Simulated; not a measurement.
Problem. These are the eigenvalues of the occupied orbitals of an atom or ion with whole-number occupations (hartree). All-electron calculation, scalar-relativistic Kohn-Sham, r2SCAN, spin-polarised, spherical densities, finite nucleus; meta-GGA in the generalised Kohn-Sham scheme; Fermi nuclear charge, rms radius of each element as measured or else 0.836 A^(1/3) + 0.57 fm. Program: a radial shooting solver on a logarithmic mesh with Libxc functionals.

orbital  eigenvalue
1s up     -7609.175
1s down   -7609.174
2s up     -1572.313
2s down   -1572.313
2p up     -1156.862
2p down   -1156.862
3s up     -425.1769
3s down   -425.1765
3p up     -314.5845
3p down   -314.5841
3d up     -251.1068
3d down   -251.1064
4s up     -123.6696
4s down   -123.6688
4p up     -87.88609
4p down   -87.88541
4d up     -63.67034
4d down   -63.66960
4f up     -41.73787
4f down   -41.73715
5s up     -33.14231
5s down   -33.14019
5p up     -21.23985
5p down   -21.23832
5d up     -12.30547
5d down   -12.30370
6s up      -6.55998
6s down    -6.55480
5f up      -4.16576
5f down    -4.16319
6p up      -3.21591
6p down    -3.21467
6d up      -0.81733
6d down    -0.80688
7s up      -0.71569
7s down    -0.66065
7p up      -0.18879

Which element is it, and in what charge state? The configuration may be excited. Open shells, if any, are filled with parallel spins first.

Solution. Z = 115, moscovium, charge 0: Mc in [Rn] 5f14 6d10 7s2 7p3. The list shows which subshells hold electrons but not how many an open one holds; the 1s level, -7609.2 hartree, gives Z - s = 123.4 by -(Z - s)^2/2, which with screening and relativity narrows Z to a few neighbours, and the depths of the outer levels then fix element, charge and occupations together.

Timing: the calculation behind this took 0.42 s of wall time on one thread (processor not recorded).
